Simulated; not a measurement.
Species: Ge10+. Configuration: [Ne] 3s2 3p(1/2: 2, 3/2: 3) 3d(3/2: 4, 5/2: 1) (not the ground configuration). All-electron calculation, Dirac Kohn-Sham, BLYP, spin-unpolarised, spherical densities, finite nucleus; Fermi nuclear charge, rms radius 4.0742 fm. Program: a radial shooting solver on a logarithmic mesh with Libxc functionals.

X-ray form factor f0, the Fourier transform of the density (f0(0) = 22):

sin(theta)/lambda (1/angstrom),f0 (electrons)
0.05,21.907
0.1,21.630
0.15,21.182
0.2,20.580
0.25,19.847
0.3,19.009
0.4,17.132
0.5,15.166
0.6,13.290
0.8,10.212
1,8.175
1.25,6.699
1.5,5.808
2,4.462

Time and hardware: the run behind this took 0.08 s of wall time on one thread (processor not recorded).
